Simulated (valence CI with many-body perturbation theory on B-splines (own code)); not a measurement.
**Questions on Pa⁸⁶⁺**

Calculated by relativistic CI+MBPT: three valence electrons over a frozen Dirac-Fock core [He], a basis of 9 s, 9 p, 8 d, 6 f, 3 g, 1 h functions for each j, with the one-electron correlation potential Σ1 (screened to all orders), the two-electron term Σ2, the three-electron term Σ3, Breit, model QED; selected single and double excitations, second order for the rest, scaled by the run's own slope (own B-spline code, finite nucleus).

No measured spectrum was set against this ion. As an estimate, large intervals hold to a few tenths of a per cent, small ones and those within an open d or f shell to about a per cent.

Levels are named by their leading jj configuration (3d3/2^4 stands for four electrons in 3d with j = 3/2), which in mixed levels can hold well under half, so a name can repeat and another be missing.

Rates and lifetimes use the calculated energies. Strong lines usually hold to 10 to 20 %, long lifetimes can be off by a factor of two.

What is the ground level?

(2s^2 2p1/2) J=1/2, composition 100 % 2s²2p ²P°, g = 0.583.

Among levels below 1462.6 Ry, which E1 lines absorb most strongly from the ground level?

to (2s^2 3d3/2) J=3/2 at 0.06562 nm, f = 0.500; to (2s 2p1/2 2p3/2) J=3/2 at 0.2882 nm, f = 0.257; to (2s 2p1/2 3p1/2) J=3/2 at 0.06904 nm, f = 0.188.

Where does the other parity begin?

At (2s 2p1/2^2) J=1/2, 29.2 Ry.

What is the ionisation energy?

30788 eV; NIST lists 30800 ± 240 eV (theoretical).

Name the longest-lived excited levels whose lifetime is computed, and their main decay.

(2s 2p1/2 2p3/2) J=5/2 at 308.6 Ry lives 52.8 ps, mostly by E1 to (2s^2 2p3/2) J=3/2; (2s 2p1/2^2) J=1/2 at 29.2 Ry lives 21.6 ps, mostly by E1 to (2s^2 2p1/2) J=1/2.

What are the static dipole polarisabilities of the lowest levels?

(2s^2 2p1/2) J=1/2 5.07e-05 bohr³, of which the core gives 7.70e-08.

How well does LS coupling describe the low levels?

Among the lowest 20 levels the leading LS term, summed over configurations, holds 76 % on average. For single configurations the figures are 75 % in LS and 100 % in jj coupling. Terms mix most in the J = 1/2 level at 29.2 Ry, where the leading one holds 47 %.

The calculation behind this took 8.1 s on one thread of Arm Neoverse V2. The host was shared with other jobs.
